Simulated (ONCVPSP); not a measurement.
## aluminium ONCV: all-electron and pseudo phase curves

ONCVPSP 4.0.1 input, shortened (lines: element, Z, core and valence counts, functional; n l f; lmax; l rc ep ncon nbas qcut; lloc lpopt rc5 dvloc0; l nproj debl; icmod fcfact rcfact), PBE, scalar-relativistic:

```
  Al 13.00    3    2        4      upf
    1    0    2.00
    2    0    2.00
    2    1    6.00
    3    0    2.00
    3    1    1.00
    2
    0    2.15    0.00    4    9    3.00
    1    2.10    0.00    4    9    3.70
    2    1.90    0.02    4    8    5.70
    4    5    1.90    2.00
    0    2    0.50
    1    2    1.90
    2    2    1.60
    0    0.00    0.00
```

The phase is arctan(r·R′/R) of the radial function R(r), unwrapped; energies in Ha, scanned from -2 to 5 Ha. A pole is an energy at which the radial function vanishes at the test radius. The pseudo phase is shifted by a multiple of π to meet the all-electron one at the reference energy, and phase errors are pseudo minus all-electron; the curves can meet again beyond the range given. Levels narrower than the energy grid can be missing from the lists of poles.

For each channel, where are the poles, and over which energies does the pseudopotential scatter like the atom?

```tsv
channel	radius (bohr)	reference energy (Ha)	poles, all-electron	poles, pseudo	unbroken range about the reference energy with phases within 0.05 rad	phase error 1 Ha above the reference energy (rad)
s	2.18	-0.28	1.00	1.00, 4.73	below 2.4	-0.000
p	2.13	-0.10	1.55	1.55	below 3.1	-0.001
d	1.93	0.02	2.21	2.21	below 3.8	+0.000
```

Phases in the p channel:

| E (Ha) | all-electron | pseudo |
| --- | --- | --- |
| -1.98 | 1.241 | 1.230 |
| -1.80 | 1.213 | 1.204 |
| -1.62 | 1.179 | 1.172 |
| -1.44 | 1.138 | 1.132 |
| -1.26 | 1.086 | 1.081 |
| -1.08 | 1.017 | 1.013 |
| -0.90 | 0.920 | 0.917 |
| -0.72 | 0.779 | 0.776 |
| -0.54 | 0.560 | 0.558 |
| -0.36 | 0.223 | 0.222 |
| -0.18 | -0.222 | -0.222 |
| 0.00 | -0.642 | -0.642 |
| 0.18 | -0.938 | -0.939 |
| 0.36 | -1.130 | -1.131 |
| 0.54 | -1.257 | -1.258 |
| 0.72 | -1.347 | -1.347 |
| 0.90 | -1.414 | -1.414 |
| 1.08 | -1.466 | -1.467 |
| 1.26 | -1.510 | -1.510 |
| 1.44 | -1.548 | -1.548 |
| 1.62 | -1.583 | -1.583 |
| 1.80 | -1.616 | -1.616 |
| 1.98 | -1.650 | -1.650 |
| 2.16 | -1.685 | -1.685 |
| 2.34 | -1.724 | -1.726 |
| 2.52 | -1.771 | -1.774 |
| 2.70 | -1.830 | -1.837 |
| 2.88 | -1.910 | -1.926 |
| 3.06 | -2.030 | -2.068 |
| 3.24 | -2.231 | -2.329 |
| 3.42 | -2.603 | -2.850 |
| 3.60 | -3.212 | -3.564 |
| 3.78 | -3.775 | -4.025 |
| 3.96 | -4.096 | -4.255 |
| 4.14 | -4.270 | -4.382 |
| 4.32 | -4.376 | -4.461 |
| 4.50 | -4.446 | -4.516 |
| 4.68 | -4.496 | -4.557 |
| 4.86 | -4.534 | -4.589 |

Timing: the ONCVPSP run behind this needed 2.9 s of wall time on one thread (processor not recorded).
